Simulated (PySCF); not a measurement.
Here is a job for PySCF.
```python
from pyscf import gto, scf, dft

mol = gto.M(
    atom='''
O     0.49639997    0.07749188    1.46274063
P     0.07763513   -0.00187854   -0.06678288
O     1.18776102   -0.02874031   -1.02172942
O    -0.88586825   -1.26330432   -0.10643158
O    -0.92691551    1.21766505   -0.22393643
H     1.27103163    0.62878945    1.55130795
H    -0.37287092   -2.04878771   -0.28441190
H    -1.03370548    1.42327804   -1.15029845
''',
    basis='sto-3g',
    verbose=5,
)

mf = dft.RKS(mol)
mf.xc = 'blyp'
mf.kernel()
mf.analyze()
```

**Question.** Estimate the HOMO energy that BLYP/STO-3G in PySCF returns for this input.

**Answer.** -1.35 eV

**Question.** Give the nuclear repulsion energy at the level BLYP/STO-3G.

**Answer.** 281.6536 Eh

**Question.** Estimate the dipole moment that BLYP/STO-3G returns for this input.

**Answer.** 0.40 D
